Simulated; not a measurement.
Reactions of H10Si4, SMILES `[SiH3][SiH2][SiH2][SiH3]`.

Isolated molecules relaxed with PBE0-D4/def2-TZVP; ΔE leaves out vibrations. CCSD(T)/CBS adds triple-zeta CCSD(T) − MP2 to the extrapolated MP2 energy (def2 sets, frozen cores). This one scheme is used for every species. For As, Ge outer-core shells are correlated without core-valence functions, which leaves a few kJ/mol of doubt a bond. Scalar relativity is left out up to krypton. Each species was taken in one conformer, which may not be the lowest. Close contacts that the SMILES don't draw, and that count in the energies: H···Al 2.01 Å in `[AlH2][SiH2][SiH2][SiH3]`.

**Question.** Order these by ΔE at CCSD(T)/CBS, lowest first. (Estimate.)
A. `[SiH3][SiH2][SiH2][SiH3]` + `N[SiH](N)N` → `N[SiH](N)N[SiH3]` + trisilane
B. `[SiH3][SiH2][SiH2][SiH3]` + `B[SiH2]C(=N)O` → `B[SiH2][SiH2][SiH3]` + `N=C(O)[SiH2][SiH3]`
C. `[SiH3][SiH2][SiH2][SiH3]` + `C[AsH][AlH2]` → `[AlH2][SiH2][SiH2][SiH3]` + `C[AsH][SiH3]`
D. `[SiH3][SiH2][SiH2][SiH3]` + `C=[N][Al]([NH2])[OH]` → `N[SiH2][SiH2][SiH3]` + `C=[N][Al]([OH])[SiH3]`
E. `[SiH3][SiH2][SiH2][SiH3]` + `[NH2][GeH3]` → `[SiH3][SiH2][NH][GeH3]` + disilane
F. `[SiH3][SiH2][SiH2][SiH3]` + `OBO` → `OBO[SiH2][SiH3]` + disilane

**Answer.** F (-64.7 kJ/mol), A (-46.1 kJ/mol), E (-36.2 kJ/mol), B (-18.0 kJ/mol), C (+9.7 kJ/mol), D (+41.7 kJ/mol).

Largest T1 diagnostic: 0.015, for `N=C(O)[SiH2][SiH3]`.

Wall times of runs on species here (6 to 14 atoms): PBE0-D4/def2-TZVP relaxation (18 runs), 6 s to 2.2 min each; PBE0-D4/def2-TZVP vibrational analysis (11 runs), 20 s to 4 min each. They ran on 2 to 4 threads of various AMD EPYC, Arm Neoverse and Intel Xeon processors (where recorded). Some hosts were shared with other jobs. The program was a development build.
